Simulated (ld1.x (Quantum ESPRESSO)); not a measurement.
**PBE ultrasoft dataset for Ta, scalar-relativistic all-electron reference.**

* Element: Ta (Z = 73)
* Generator: ld1.x (Quantum ESPRESSO) 7.5
* Type: ultrasoft
* Functional: PBE
* Relativity: scalar-relativistic
* Frozen core: [Xe] 4f14
* Valence charge: 5
* Reference configuration: 5d3 6s2 6p0
* Partial waves: 6s (bound): rcut 1.85, rcutus 2.50 bohr; 6s channel at 3.95 Ry: rcut 1.85, rcutus 2.50 bohr; 6p (bound, empty): rcut 3.75, rcutus 4.45 bohr; 6p channel at 5.1 Ry: rcut 3.75, rcutus 4.45 bohr; 5d (bound): rcut 2.60, rcutus 2.80 bohr; 5d channel at 2.85 Ry: rcut 2.60, rcutus 2.80 bohr
* Local potential: all-electron potential smoothed inside 2.00 bohr (lloc = -1)
* Core correction: none
* Augmentation charge: built from norm-conserving waves at rcut, not smoothed further

All-electron outer shells of the reference configuration (PBE, scalar-relativistic, ld1.x):

```
shell  level (eV)  outermost node (bohr)  outermost maximum (bohr)
   5p      -39.40                   0.58                      1.13
   4f      -24.70                      –                      0.44
   6s       -5.44                   1.32                      2.78
   5d       -3.59                   0.65                      1.58
   6p       -1.39                   1.60                      3.89
```

Problem. Is a potential produced?

Solution. No. ld1.x (Quantum ESPRESSO) 7.5 stopped with "run_pseudo: Errors in PS-KS equation": the pseudo-atom solver did not find the valence states with the expected number of nodes, which is the usual sign of a ghost state. Before that it printed "Warning: n=1, l=0 expected 0 nodes, found 1".

Run time: the calculation behind this lasted 1 s of wall time on one thread (processor not recorded).
